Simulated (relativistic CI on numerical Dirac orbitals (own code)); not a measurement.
Method of calculation: Dirac-Coulomb-Breit CI, KLI orbitals optimised for each configuration, QED by a radiative potential, unscaled Slater integrals (own radial code, finite nucleus).

The strongest absorption lines from the ground level of an ion, among the configurations computed and to levels below about 36300 eV (vacuum wavelength in Å, gf): 0.4276 (0.78), 0.4277 (1.3), 0.4278 (1.7), 0.4497 (0.76), 0.5941 (4), 0.5947 (1.3), 1.3047 (0.71), 1.3259 (0.7).

Task: Which ion is it?
A. Bh99+
B. Es91+
C. Mc107+
D. Pa83+

Result: A. Bh99+ has 8 electrons and the ground level 2s2.2p4 3P_2; the strongest line goes to 2s2.2p3.3d 3D°_3. The pattern of lines fixes the number of electrons, and along that sequence the line energies rise steadily with the charge (about as its square where n changes within one kind of shell, about linearly where n is kept but much faster in heavy ions where fine structure, which grows about as Z⁴, sets the gap, and irregularly where shells cross), which fixes Z. Configurations outside the model, such as inner-shell arrays, can give stronger lines. At this charge energies of transitions that change n are usually good to better than 1 %, and those within a shell (Δn = 0) to a few per cent.

LS names give the leading component of a level, which can be under half, so a name can repeat, a term be missing and a line seem to break the LS rules.

Time and hardware: the run behind this took 0.93 s of wall time on one thread (processor not recorded).
